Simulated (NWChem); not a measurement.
System: GaNH3ClF2; SMILES of its parts N.[F][Ga]([F])[Cl]

Input file for NWChem:

```
start job
memory heap 200 mb stack 900 mb global 1100 mb
geometry units angstroms noautoz
  Ga    -0.016587    -0.246459     0.227591
  F      1.275255    -1.118834     1.077889
  F     -1.669833    -0.614983     0.760344
  Cl     0.401651     1.766262    -0.458417
  N     -0.017511    -1.359396    -1.530853
  H     -0.935843    -1.810364    -1.650106
  H      0.705153    -2.091082    -1.473272
  H      0.172201    -0.767428    -2.351551
end
basis spherical
  * library aug-pcseg-1
end
dft
  xc b3lyp
  iterations 150
  mulliken
end
task dft energy
```

Output (shortened):

```
             Northwest Computational Chemistry Package (NWChem) 7.3.0
             --------------------------------------------------------

 CS  symmetry detected

                             Geometry "geometry" -> ""
                             -------------------------

 Output coordinates in angstroms (scale by  1.889725989 to convert to a.u.)

  No.       Tag          Charge          X              Y              Z
 ---- ---------------- ---------- -------------- -------------- --------------
    1 Ga                  31.0000     0.18633147    -0.21019062     0.00000000
    2 F                    9.0000     0.69407648    -1.00894793     1.50235159
    3 F                    9.0000     0.69407648    -1.00894793    -1.50235159
    4 Cl                  17.0000     0.04576558     1.95240436     0.00000000
    5 N                    7.0000    -1.80405351    -0.81774395     0.00000000
    6 H                    1.0000    -1.98756533    -1.38915744    -0.83709911
    7 H                    1.0000    -1.98756533    -1.38915744     0.83709911
    8 H                    1.0000    -2.44416178    -0.01137975     0.00000000

 Effective nuclear repulsion energy (a.u.)     500.5795656012

      Symmetry information
      --------------------

 Group name             Cs
 Group number              2
 Group order               2
 No. of unique centers     6

                                 NWChem DFT Module
                                 -----------------

 Summary of "ao basis" -> "ao basis" (spherical)
 ------------------------------------------------------------------------------
       Tag                 Description            Shells   Functions and Types
 ---------------- ------------------------------  ------  ---------------------
 Ga                       aug-pcseg-1               14       36   6s5p3d
 F                        aug-pcseg-1                9       23   4s3p2d
 Cl                       aug-pcseg-1               11       27   5s4p2d
 N                        aug-pcseg-1                9       23   4s3p2d
 H                        aug-pcseg-1                5        9   3s2p

      Symmetry analysis of basis
      --------------------------

        a'         99
        a"         60

            General Information
            -------------------
          SCF calculation type: DFT
          Wavefunction type:  closed shell.
          No. of atoms     :     8
          No. of electrons :    76
           Alpha electrons :    38
            Beta electrons :    38
          Charge           :     0
          Spin multiplicity:     1
          Use of symmetry is: on ; symmetry adaption is: on
          Maximum number of iterations: 150
          AO basis - number of functions:   159
                     number of shells:    67
          Convergence on energy requested:  1.00D-06
          Convergence on density requested:  1.00D-05
          Convergence on gradient requested:  5.00D-04

              XC Information
              --------------
                         B3LYP Method XC Potential
                     Hartree-Fock (Exact) Exchange  0.200
                        Slater Exchange Functional  0.800 local
                    Becke 1988 Exchange Functional  0.720 non-local
              Lee-Yang-Parr Correlation Functional  0.810
                  VWN I RPA Correlation Functional  0.190 local

             Grid Information
             ----------------
          Grid used for XC integration:  medium
          Radial quadrature: Mura-Knowles
          Angular quadrature: Lebedev.
          Tag              B.-S. Rad. Rad. Pts. Rad. Cut. Ang. Pts.
          ---              ---------- --------- --------- ---------
          Ga                  1.30      112          15.0       590
          F                   0.50       49          13.0       434
          Cl                  1.00       88          15.0       590
          N                   0.65       49          13.0       434
          H                   0.35       45          15.0       434
          Grid pruning is: on
          Number of quadrature shells:   388
          Spatial weights used:  Erf1

      Superposition of Atomic Density Guess
      -------------------------------------

 Sum of atomic energies:       -2636.88139118

      Non-variational initial energy
      ------------------------------

 Total energy =   -2637.728847
 1-e energy   =   -4671.137911
 2-e energy   =    1532.829498
 HOMO         =      -0.442103
 LUMO         =      -0.051303

      Symmetry analysis of molecular orbitals - initial
      -------------------------------------------------

  Numbering of irreducible representations:

     1 a'          2 a"

  Orbital symmetries:

     1 a'          2 a'          3 a'          4 a'          5 a"
     6 a'          7 a'          8 a"          9 a'         10 a'
    11 a'         12 a'         13 a"         14 a'         15 a"
    16 a'         17 a'         18 a'         19 a"         20 a'
    21 a'         22 a"         23 a'         24 a"         25 a'
    26 a'         27 a'         28 a"         29 a'         30 a'
    31 a"         32 a'         33 a"         34 a"         35 a'
    36 a'         37 a"         38 a'         39 a'         40 a'
    41 a'         42 a"         43 a'         44 a'         45 a"
    46 a'         47 a'         48 a'

     ---------------------------------------------
      Total Density - Mulliken Population Analysis
     ---------------------------------------------

    Atom       Charge   Shell Charges
 -----------   ------   -------------------------------------------------------
    1 Ga  31    28.39   2.00  2.00  2.00  0.47 -0.32 -0.02  6.00  5.98  0.33 -0.09  0.00 10.04 -0.02  0.02
    2 F    9     9.96   2.00  0.97  1.01 -0.00  3.64  2.23  0.11  0.00  0.01
    3 F    9     9.96   2.00  0.97  1.01 -0.00  3.64  2.23  0.11  0.00  0.01
    4 Cl  17    17.66   2.00  2.00  1.21  0.75 -0.00  6.00  3.92  1.72  0.04  0.01  0.02
    5 N    7     8.22   2.00  0.83  0.64  0.36  2.48  1.77  0.14  0.01 -0.01
    6 H    1     0.60   0.61 -0.06 -0.02  0.03  0.05
    7 H    1     0.60   0.61 -0.06 -0.02  0.03  0.05
    8 H    1     0.61   0.60 -0.06  0.00  0.03  0.04

   convergence    iter        energy       DeltaE   RMS-Dens  Diis-err
 ---------------- ----- ----------------- --------- --------- ---------
 d= 0,ls=0.0,diis     1  -2641.1603930194 -3.14D+03  1.44D-02  1.22D+00
 d= 0,ls=0.0,diis     2  -2640.9532463359  2.07D-01  7.23D-03  3.98D+00
 d= 0,ls=0.0,diis     3  -2641.2903007968 -3.37D-01  1.24D-03  2.56D-02
 d= 0,ls=0.0,diis     4  -2641.2918943637 -1.59D-03  6.16D-04  6.49D-03
 d= 0,ls=0.0,diis     5  -2641.2928689185 -9.75D-04  1.36D-04  2.48D-04
  Resetting Diis
 d= 0,ls=0.0,diis     6  -2641.2929019984 -3.31D-05  2.13D-05  3.13D-06
 d= 0,ls=0.0,diis     7  -2641.2929022555 -2.57D-07  8.40D-06  1.02D-06

         Total DFT energy =    -2641.292902255517
      One electron energy =    -4674.206248887751
           Coulomb energy =     1664.791107314996
    Exchange-Corr. energy =     -132.457326283946
 Nuclear repulsion energy =      500.579565601184

 Numeric. integr. density =       76.000008992365

                  Occupations of the irreducible representations
                  ----------------------------------------------

                     irrep           alpha         beta
                     --------     --------     --------
                     a'               26.0         26.0
                     a"               12.0         12.0

                       DFT Final Molecular Orbital Analysis
                       ------------------------------------

 Vector   36  Occ=2.000000D+00  E=-3.621422D-01  Symmetry=a'
              MO Center=  2.2D-01,  4.3D-01,  1.0D-13, r^2= 4.3D+00
   Bfn.  Coefficient  Atom+Function         Bfn.  Coefficient  Atom+Function
  ----- ------------  ---------------      ----- ------------  ---------------
    92      0.516459  4 Cl py                42      0.316125  2 F  py
    65      0.316125  3 F  py                45      0.210363  2 F  py
    68      0.210363  3 F  py                89     -0.201253  4 Cl py
    95      0.192532  4 Cl py               114      0.141431  5 N  px
    14     -0.112755  1 Ga py                 4     -0.110709  1 Ga s

 Vector   37  Occ=2.000000D+00  E=-3.252757D-01  Symmetry=a'
              MO Center=  1.2D-02,  1.8D+00,  3.2D-15, r^2= 1.6D+00
   Bfn.  Coefficient  Atom+Function         Bfn.  Coefficient  Atom+Function
  ----- ------------  ---------------      ----- ------------  ---------------
    91      0.744335  4 Cl px                94      0.351837  4 Cl px
    88     -0.286552  4 Cl px               121      0.078783  5 N  py
   114      0.070376  5 N  px                22     -0.067718  1 Ga d -2
    92      0.066095  4 Cl py                27      0.065363  1 Ga d -2
   112      0.063178  5 N  s                117      0.061529  5 N  px

 Vector   38  Occ=2.000000D+00  E=-3.223997D-01  Symmetry=a"
              MO Center=  6.2D-02,  1.8D+00, -9.4D-15, r^2= 1.6D+00
   Bfn.  Coefficient  Atom+Function         Bfn.  Coefficient  Atom+Function
  ----- ------------  ---------------      ----- ------------  ---------------
    93      0.750500  4 Cl pz                96      0.349675  4 Cl pz
    90     -0.288502  4 Cl pz                18     -0.099789  1 Ga pz
    42     -0.088410  2 F  py                65      0.088410  3 F  py
    28      0.080721  1 Ga d -1              45     -0.070060  2 F  py
    68      0.070060  3 F  py                23     -0.068943  1 Ga d -1

 Vector   39  Occ=0.000000D+00  E=-6.285110D-02  Symmetry=a'
              MO Center= -1.9D+00, -7.4D-01,  3.4D-14, r^2= 8.6D+00
   Bfn.  Coefficient  Atom+Function         Bfn.  Coefficient  Atom+Function
  ----- ------------  ---------------      ----- ------------  ---------------
   113     -0.930310  5 N  s                  5      0.906024  1 Ga s
   112     -0.561579  5 N  s                134      0.338772  6 H  s
   143      0.338772  7 H  s                153      0.331757  8 H  s
   152      0.324033  8 H  s                135      0.277878  6 H  s
   144      0.277878  7 H  s                  4      0.253315  1 Ga s

 Vector   40  Occ=0.000000D+00  E=-2.269113D-02  Symmetry=a'
              MO Center= -2.9D-01, -5.1D-02, -2.7D-16, r^2= 1.0D+01
   Bfn.  Coefficient  Atom+Function         Bfn.  Coefficient  Atom+Function
  ----- ------------  ---------------      ----- ------------  ---------------
     5      0.929307  1 Ga s                  6      0.800662  1 Ga s
   113      0.720207  5 N  s                153     -0.560982  8 H  s
     4      0.439639  1 Ga s                  3     -0.332579  1 Ga s
    87     -0.321532  4 Cl s                152     -0.263059  8 H  s
   135     -0.251541  6 H  s                144     -0.251541  7 H  s

 Vector   41  Occ=0.000000D+00  E=-1.692493D-03  Symmetry=a'
              MO Center= -2.4D+00, -2.6D-01,  8.0D-16, r^2= 1.5D+01
   Bfn.  Coefficient  Atom+Function         Bfn.  Coefficient  Atom+Function
  ----- ------------  ---------------      ----- ------------  ---------------
   153      2.386681  8 H  s                135     -1.246401  6 H  s
   144     -1.246401  7 H  s                121     -0.708451  5 N  py
    87     -0.497378  4 Cl s                152      0.449373  8 H  s
     6      0.335482  1 Ga s                 17      0.311397  1 Ga py
   120      0.298782  5 N  px                20      0.290191  1 Ga py

     ---------------------------------------------
      Total Density - Mulliken Population Analysis
     ---------------------------------------------

    Atom       Charge   Shell Charges
 -----------   ------   -------------------------------------------------------
    1 Ga  31    28.91   2.00  2.00  1.99  0.67 -0.55 -0.02  6.00  5.97  0.67 -0.05  0.00 10.01  0.19  0.00
    2 F    9     9.79   2.00  0.94  1.01  0.06  3.41  2.13  0.23  0.00  0.01
    3 F    9     9.79   2.00  0.94  1.01  0.06  3.41  2.13  0.23  0.00  0.01
    4 Cl  17    17.41   2.00  1.99  1.26  0.70  0.00  5.99  3.83  1.56  0.05  0.01  0.02
    5 N    7     8.11   1.99  0.82  0.66  0.50  2.52  1.48  0.14  0.01 -0.02
    6 H    1     0.66   0.72 -0.09 -0.02  0.03  0.03
    7 H    1     0.66   0.72 -0.09 -0.02  0.03  0.03
    8 H    1     0.67   0.72 -0.09  0.00  0.03  0.01

     -------------------------------------------
      Total Density - Lowdin Population Analysis
     -------------------------------------------

    Atom       Charge   Shell Charges
 -----------   ------   -------------------------------------------------------
    1 Ga  31    30.34   2.00  1.99  1.85  0.31  0.10  0.03  5.99  5.80  0.83  0.34  0.03  9.87  0.93  0.27
    2 F    9     9.45   1.99  0.90  0.74  0.14  3.30  2.01  0.28  0.01  0.08
    3 F    9     9.45   1.99  0.90  0.74  0.14  3.30  2.01  0.28  0.01  0.08
    4 Cl  17    16.96   2.00  1.96  0.99  0.61  0.12  5.92  3.51  1.60  0.16  0.01  0.08
    5 N    7     7.04   1.99  0.62  0.37  0.07  2.29  1.40  0.13  0.03  0.15
    6 H    1     0.91   0.54  0.10  0.02  0.09  0.17
    7 H    1     0.91   0.54  0.10  0.02  0.09  0.17
    8 H    1     0.93   0.54  0.10  0.02  0.09  0.18

     Multipole analysis of the density
     ---------------------------------

     L   x y z        total         alpha         beta         nuclear
     -   - - -        -----         -----         ----         -------
     0   0 0 0      0.000000    -38.000000    -38.000000     76.000000

     1   1 0 0     -2.389409     -1.194704     -1.194704     -0.000000
     1   0 1 0     -0.578783     -0.289391     -0.289391     -0.000000
     1   0 0 1      0.000000      0.000000      0.000000      0.000000

     2   2 0 0    -26.178940    -96.010099    -96.010099    165.841259
     2   1 1 0      4.976666     -3.897422     -3.897422     12.771509
     2   1 0 1      0.000000      0.000000      0.000000      0.000000
     2   0 2 0    -36.353125   -184.294867   -184.294867    332.236610
     2   0 1 1     -0.000000     -0.000000     -0.000000      0.000000
     2   0 0 2    -38.698193    -94.392433    -94.392433    150.086674
```

Level: B3LYP/aug-pcseg-1. The geometry was optimised at PBE-D3(BJ)/def2-SVP. B3LYP is NWChem's, with the RPA form of VWN correlation.
